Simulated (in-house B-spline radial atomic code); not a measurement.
Atomic self-consistent-field run: No10+. Computed with an all-electron radial atomic-structure program (B-spline basis): Dirac-Kohn-Sham B3LYP, spherical fractional occupations, Fermi nucleus of rms radius 5.89892 fm.

Command:
```bash
python run_scf.py task.json out
```
Settings (nuclear radius in fm, mass in u):
```
Z                102
configuration    [Rn] 5f6
hamiltonian      dirac
method           b3lyp
spin_polarised   False
nucleus          fermi
rms_radius       5.89892
atomic_mass      259.101
speed_of_light   137.035999084
```

Output (hartree, bohr):
```
 radial grid: 66 intervals, B-splines of order 8, outer radius 17.9439 bohr

 iter        energy (Eh)    residual
    1      -36689.716266    2.43e+00
    2      -36718.130633    8.21e-01
    3      -36728.298671    2.07e-01
    4      -36728.928647    6.84e-02
    5      -36728.979048    2.45e-02
    6      -36728.987307    6.04e-03
    7      -36728.988077    4.71e-04
    8      -36728.988079    2.54e-05
    9      -36728.988079    7.29e-07

 total energy                    -36728.98808
 kinetic                           47976.2715
 electron-nucleus                 -96983.4956
 Hartree                           12851.0761
 exact exchange                     -111.0487
 exchange-correlation               -461.7914

 first-order corrections (not in the total)
   Gaunt                            61.7679
   retardation                      -6.4175
   frequency dependence             -1.6462
   self-energy                      54.0981
   Uehling                         -16.0606
   Wichmann-Kroll                    0.9489
   recoil                            0.0415

 orbital      occ     eigenvalue          <r>       <r^2>       <1/r>     <1/r^3>       r_max    small
 1s1/2      2.000     -5506.5885    0.0116226 0.000192959     149.414           -    0.006637  1.63e-01
 2s1/2      2.000     -1078.5011    0.0478442  0.00278935     38.7845           -     0.04114  3.92e-02
 2p1/2      2.000     -1045.3929     0.038057  0.00186718     38.8915           -     0.02832  3.95e-02
 2p3/2      4.000      -807.0058    0.0497449  0.00302041     25.7093     51737.6     0.03865  3.18e-02
 3s1/2      2.000      -286.8246     0.125327   0.0181557     13.9066           -       0.117  1.37e-02
 3p1/2      2.000      -271.3019     0.116873   0.0160944      13.845           -      0.1074  1.37e-02
 3p3/2      4.000      -214.8143     0.137723    0.022092     10.3421     13452.8      0.1276  1.14e-02
 3d3/2      4.000      -190.5130     0.118051   0.0163636     10.2413     2415.98     0.09732  1.13e-02
 3d5/2      6.000      -179.8508     0.123995   0.0179255      9.6203     1737.76      0.1025  1.07e-02
 4s1/2      2.000       -82.7217     0.269905   0.0824346     5.96397           -      0.2591  5.16e-03
 4p1/2      2.000       -75.4206     0.266464   0.0810263     5.86264           -       0.254  5.07e-03
 4p3/2      4.000       -59.8924      0.30563    0.106144     4.66978     3766.75      0.2918  4.20e-03
 4d3/2      4.000       -48.4033     0.298729    0.102787      4.4978     650.086      0.2782  3.97e-03
 4d5/2      6.000       -45.6756     0.309823    0.110326      4.2782     453.177      0.2886  3.78e-03
 5s1/2      2.000       -24.5773     0.543632    0.330416     2.72913           -       0.524  1.83e-03
 5p1/2      2.000       -21.4778     0.557508    0.348972     2.62304           -       0.533  1.73e-03
 5p3/2      4.000       -17.2988     0.634732    0.451655     2.17475      1010.1      0.6058  1.41e-03
 4f5/2      6.000       -30.5483      0.29145   0.0985171      4.0447     118.677      0.2397  3.43e-03
 4f7/2      8.000       -29.7822     0.296704    0.101943     3.96254     109.401      0.2442  3.35e-03
 5d3/2      4.000       -12.6904     0.681932     0.52598     1.97502     154.292      0.6356  1.21e-03
 5d5/2      6.000       -12.0493     0.705978    0.563367     1.89053      106.18      0.6573  1.14e-03
 6s1/2      2.000        -8.3987      1.09109     1.32086     1.26331           -       1.043  5.72e-04
 6p1/2      2.000        -7.2665      1.15812     1.49103     1.17909           -       1.099  5.12e-04
 6p3/2      4.000        -6.2569      1.31153     1.90824     1.00607     242.103       1.248  4.12e-04
 5f5/2      2.571        -6.6490     0.843648      0.8206     1.53004     19.6597      0.7354  7.84e-04
 5f7/2      3.429        -6.5264     0.857962    0.848312     1.50082     17.9625      0.7475  7.61e-04
```

Cost of the run: 2.4 s on 1 thread of Arm Neoverse V2 (shared host).

For the Dirac Hamiltonian the kinetic term is c α·p + (β - 1)c².

Caution: exact exchange at fractional occupations of open shells leaves self-interaction of up to several eV.
